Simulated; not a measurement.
The numbers below are computed, except where a source is named.
Q: Valence configurations of neutral dubnium (all share [Rn]). Code: a radial shooting solver on a logarithmic mesh with Libxc functionals. Model: scalar-relativistic Kohn-Sham, PBEsol, spin-polarised, spherical densities, point nucleus; open shells are filled with parallel spins first (spin-orbit coupling, left out, can overturn this in heavy ions). Order these by energy: 5f12 6d4 7s2 7p1; 5f14 6d3 7s2; 5f13 6d2 7s2 7p2; 5f13 6d4 7s2; 5f13 6d3 7s2 7p1; 5f14 6d2 7s2 7p1; 5f11 6d4 7s2 7p2; 5f13 6d4 7s1 7p1; 5f14 6d5; 5f11 6d2 7s2 7p4.

A: From the lowest, in eV above it: 5f14 6d3 7s2 0.000; 5f14 6d2 7s2 7p1 2.612; 5f14 6d5 5.353; 5f13 6d4 7s2 21.448; 5f13 6d3 7s2 7p1 25.189; 5f13 6d4 7s1 7p1 25.263; 5f13 6d2 7s2 7p2 30.157; 5f12 6d4 7s2 7p1 51.416; 5f11 6d4 7s2 7p2 88.766; 5f11 6d2 7s2 7p4 109.98. NIST lists [Rn] 5f14 6d3 7s2 as the ground configuration; this level of theory agrees among the configurations tried. The energies are those of spherical high-spin densities, not of single terms.

Cost: 10 timed runs behind this took 0.39 to 0.47 s of wall time each (median 0.41 s), on one thread (processor not recorded).
